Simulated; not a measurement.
H3Cl2HfOSi, charge -1, singlet, geometry from GFN2-xTB of the parent state (such geometries of metal compounds can be far from the true shape) (the multiplicity is a formal guess) (core potentials on Hf) (a gas-phase anion, which may not be bound at this level); PBE/def2-SV(P).

Input for the program:
Input:
```yaml
crystal:
  periodic: [false, false, false]
  atoms:
    - {symbol: Hf, position_ang: [0.03142602, -0.05717463, 0.27947347]}
    - {symbol: Cl, position_ang: [0.09395297, -0.89762153, 2.31464810]}
    - {symbol: Cl, position_ang: [0.82516158, 1.99758133, 0.17434969]}
    - {symbol: O, position_ang: [-0.54235364, -0.70919628, -1.35909606]}
    - {symbol: Si, position_ang: [-0.78546236, -0.53194320, -2.95840819]}
    - {symbol: H, position_ang: [0.51822052, -0.25687982, -3.57784500]}
    - {symbol: H, position_ang: [-1.71388321, 0.59179456, -3.14354480]}
    - {symbol: H, position_ang: [-1.35665604, -1.79688309, -3.42317893]}
basis:
  gaussian:
    orbitals: def2-SV_P_.json
hamiltonian:
  xc: pbe
total_charge: -1
```
The basis file holds def2-SV(P) in the JSON format of the Basis Set Exchange.

Q: Predict the main parts of the log of this run.

A: 
```
Functional definition: PBE
1169 factors; their error is unknown
mean field evaluation 1: about -36300.3043 eV, gradient 3.8e1 eV
mean field evaluation 2: about -36282.9277 eV, gradient 9.9e1 eV
mean field evaluation 4: about -36302.9306 eV, gradient 8.2e0 eV
mean field evaluation 8: about -36303.1408 eV, gradient 1.2e-1 eV
mean field evaluation 16: about -36303.0331 eV, gradient 4.9e-4 eV
mean field -36303.03308563 eV, -1334.1118588172 hartree, gradient 7.9e-5 eV, S^2 0.000000; 0 other end points of the search recorded, 0 dependent functions left out
reference -36303.03314125 eV, -1334.1118608614 hartree; 36, 36 occupied and 63, 63 virtual orbitals, 1169 factors
Total energy: -36303.03314125 eV, -1334.1118608614 hartree
```
